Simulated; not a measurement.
Species: Pm2+. Configuration: [Kr] 4d10 4f6 5s2 5p5 (not the ground configuration). Calculated with a radial shooting solver on a logarithmic mesh with Libxc functionals: scalar-relativistic Kohn-Sham, r2SCAN, spin-polarised, spherical densities, finite nucleus; open shells are filled with parallel spins first (spin-orbit coupling, left out, can overturn this in heavy ions); meta-GGA in the generalised Kohn-Sham scheme; Fermi nuclear charge, rms radius 4.962 fm.

Local quantities along the radius. ELF = 1/(1 + alpha^2) is the electron localisation function; alpha = (tau - tau_W)/tau_unif compares the Pauli kinetic energy density with that of the uniform gas (summed over spins). tau is taken from the large components.

```
   r/bohr * ELF (the largest magnitude, 0.999, reaches the edge; | marks zero)
 0.002377 |                                                      *
 0.003195 |                                                      *
  0.00433 |                                                      *
 0.005869 |                                                      *
 0.007954 |                                                      *
  0.01078 |                                                     *
  0.01461 |                                                   *
   0.0198 |                                          *
  0.02683 |                       *
  0.03608 |                 *
  0.04889 |                             *
  0.06627 |                                        *
  0.08981 |                                   *
   0.1217 |                  *
    0.165 |                           *
   0.2236 |                                        *
    0.303 |                          *
   0.4073 |            *
   0.5521 |                                      *
   0.7482 |                                  *
    1.014 |                 *
    1.374 |                          *
    1.863 |                                *
    2.524 |               *
    3.421 |*
    4.599 *
    6.233 *
```

On this mesh the ELF has minima near r = 0.036, 0.12, 0.41, 1.0 bohr, which separate the shells, and maxima near 0.066 (0.74), 0.22 (0.75), 0.64 (0.73), 1.9 (0.61).

Timing: the calculation behind this took 0.24 s of wall time on one thread of Arm Neoverse V2. The host was shared with other jobs, which can slow a run.
